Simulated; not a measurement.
Species: Cn. Configuration: [Rn] 5f14 6d9 7s2 6f1 (a chosen configuration; the ground configuration is not known). Method: scalar-relativistic Kohn-Sham, SCAN, spin-unpolarised, spherical densities, finite nucleus; meta-GGA in the generalised Kohn-Sham scheme; Fermi nuclear charge, rms radius 6.07 fm (estimated from 0.836 A^(1/3) + 0.57 fm); computed with a radial shooting solver on a logarithmic mesh with Libxc functionals.

Radial electron density D(r) = 4 pi r^2 rho(r):

```
   r/bohr * D(r) (the largest magnitude, 234, reaches the edge; | marks zero)
 0.001371 |                    *
 0.001648 |                        *
 0.001997 |                            *
   0.0024 |                               *
 0.002885 |                                   *
 0.003496 |                                      *
 0.004202 |                                        *
 0.005051 |                                         *
  0.00612 |                                        *
 0.007356 |                                       *
 0.008842 |                                    *
  0.01071 |                                  *
  0.01288 |                                  *
  0.01548 |                                    *
  0.01876 |                                         *
  0.02255 |                                                *
   0.0271 |                                                     *
  0.03284 |                                                      *
  0.03947 |                                                  *
  0.04744 |                                             *
  0.05749 |                                           *
   0.0691 |                                               *
  0.08306 |                                                     *
   0.1006 |                                                     *
    0.121 |                                            *
   0.1454 |                                     *
   0.1762 |                                      *
   0.2118 |                                          *
   0.2546 |                                     *
   0.3084 |                        *
   0.3708 |                 *
   0.4457 |                 *
     0.54 |                *
   0.6491 |             *
   0.7802 |         *
   0.9453 |      *
    1.136 |    *
    1.366 |  *
    1.655 | *
    1.989 |*
    2.391 |*
    2.897 *
    3.483 *
    4.186 *
    5.072 *
    6.097 *
    7.329 *
     8.88 *
    10.67 *
    12.83 *
    15.55 *
    18.69 *
    22.46 *
    27.22 *
    32.71 *
    39.32 *
```

D(r) has 6 maxima, at r = 0.00521, 0.0310, 0.0907, 0.213, 0.491, 17.2 bohr, and minima at 0.0122, 0.0552, 0.155, 0.405, 6.40 bohr, inside which lie 1.77, 10.50, 30.36, 62.78, 111.00 electrons.

The run behind this took 0.22 s on one thread (processor not recorded).
